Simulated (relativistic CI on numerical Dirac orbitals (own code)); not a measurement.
# Hyperfine structure of Th²²⁺, mass number 229

Calculated at this level of theory: Dirac-Coulomb-Breit CI, orbitals from a KLI potential per configuration, QED by a radiative potential, unscaled Slater integrals (own radial code, finite nucleus).

Configuration list (outside the closed core [Kr] 4d10 4f14): 5s2 5p6, 5s2 5p5 5d, 5s 5p6 5d, 5s2 5p5 5f, 5s 5p6 5f, 5s2 5p5 5g, 5s2 5p5 6s, 5s 5p6 5g, 5s2 5p5 6p, 5p6 5d2, 5p5 5d3, 5p5 5d2 5f, 5p5 5d2 5g, 5p5 5d2 6s. Double excitations out of closed p, d and f shells are left out; levels of such configurations are missing from the list, as are those of other unlisted configurations, and high levels can miss mixing partners. These lack a partner that the ground configuration has and come out too high: 5s2 5p5 6p.

Nuclear spin I = 5/2, μ = 0.46 μN, Q = 3.11 b (tables of Stone and Pyykkö). The electronic factors are computed for point nuclear moments, without core polarisation or the Bohr-Weisskopf and QED corrections.

```csv
Level,E (cm⁻¹),A (MHz),B (MHz)
5s2 5p5 5d 3P°_1,745781,2765,45900
5s2 5p5 5d 3F°_3,760852,3466,-147000
5s2 5p5 5d 3D°_2,767117,3424,-13400
5s2 5p5 5d 3F°_4,819456,2313,-143000
5s2 5p5 5d 3D°_3,857480,1978,58200
5s2 5p5 5d 3F°_2,1196500,17450,41200
5s2 5p5 5d 1P°_1,1296578,-12720,7480
5s 5p6 5d 3D_1,1692954,-27210,265
```

Levels with J = 0, under 50 % of one LS term, or S terms without an open s electron are left out. Small factors come from cancelling terms and can be off by tens of per cent or more.

At this charge energies of transitions that change n are usually good to better than 1 %, and those within a shell (Δn = 0) to a few per cent.

Q: Give the hyperfine levels of 5s2 5p5 5d 3F°_2 relative to its centre of gravity.

A: With K = F(F + 1) − I(I + 1) − J(J + 1), E = AK/2 + B[¾K(K + 1) − I(I + 1)J(J + 1)]/[2I(2I − 1)J(2J − 1)]: F = 1/2: -93310, F = 3/2: -85660, F = 5/2: -62630, F = 7/2: -8775, F = 9/2: 97530 MHz.

LS names give the leading component of a level, which can be under half, so a name can repeat, a term be missing and a line seem to break the LS rules.

Cost: the run behind this needed 1.6 s on one thread of Arm Neoverse V1. The host was shared with other jobs, which can slow a run.
